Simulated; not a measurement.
The numbers below are computed, except where a source is named.
Problem. Mt I, 109 electrons, occupied as [Rn] 5f14 6d7 7s1 7p1 (a chosen configuration; the ground configuration is not known). Code: a radial shooting solver on a logarithmic mesh with Libxc functionals. Model: scalar-relativistic Kohn-Sham, r2SCAN, spin-polarised, spherical densities, finite nucleus; open shells are filled with parallel spins first (spin-orbit coupling, left out, can overturn this in heavy ions); meta-GGA in the generalised Kohn-Sham scheme; Fermi nuclear charge, rms radius 6.02 fm (estimated from 0.836 A^(1/3) + 0.57 fm). Some entries of the table are withheld. Estimate them.

| orbital | occ. | eigenvalue (eV) | <r> (bohr) |
|---|---|---|---|
| 1s up | 1 | -178652.1 | 0.01033 |
| 1s down | 1 | -178652.1 | 0.01033 |
| 2s up | 1 | -35925.47 | 0.04334 |
| 2s down | 1 | -35925.34 | 0.04334 |
| 2p up | 3 | -27512.32 | 0.04306 |
| 2p down | 3 | -27512.19 | 0.04306 |
| 3s up | 1 | -9570.193 | 0.1128 |
| 3s down | 1 | -9570.165 | 0.1128 |
| 3p up | 3 | -7310.857 | 0.1216 |
| 3p down | 3 | -7310.826 | 0.1216 |
| 3d up | 5 | -5853.367 | 0.1120 |
| 3d down | 5 | -5853.283 | 0.1120 |
| 4s up | 1 | -2696.550 | 0.2409 |
| 4s down | 1 | -2696.446 | 0.2409 |
| 4p up | 3 | -1963.160 | 0.2679 |
| 4p down | 3 | -1963.083 | 0.2679 |
| 4d up | 5 | -1405.613 | 0.2768 |
| 4d down | 5 | -1405.509 | 0.2768 |
| 4f up | 7 | -876.8065 | 0.2640 |
| 4f down | 7 | -876.6993 | 0.2640 |
| 5s up | 1 | -677.8418 | 0.4802 |
| 5s down | 1 | -677.5483 | 0.4802 |
| 5p up | 3 | -437.8388 | 0.5516 |
| 5p down | 3 | -437.5980 | 0.5517 |
| 5d up | 5 | -237.4562 | 0.6253 |
| 5d down | 5 | -237.2373 | 0.6252 |
| 6s up | 1 | -116.1332 | 1.005 |
| 6s down | 1 | -115.3291 | 1.000 |
| 6p up | 3 | -54.7350 | 1.268 |
| 5f up | 7 | -53.0322 | (1) |
| 6p down | 3 | -52.9445 | 1.252 |
| 5f down | 7 | -52.6139 | (2) |
| 7s up | 1 | -11.1615 | 2.602 |
| 6d up | 5 | -9.1056 | 1.937 |
| 7s down | 0 | -7.5997 | 2.697 |
| 6d down | 2 | -6.1433 | 1.933 |
| 7p up | 1 | -2.4492 | 4.152 |

Solution. 
(1) 5f up <r> (bohr): 0.7766
(2) 5f down <r> (bohr): 0.7731

Run time: the run behind this took 0.31 s of wall time on one thread (processor not recorded).
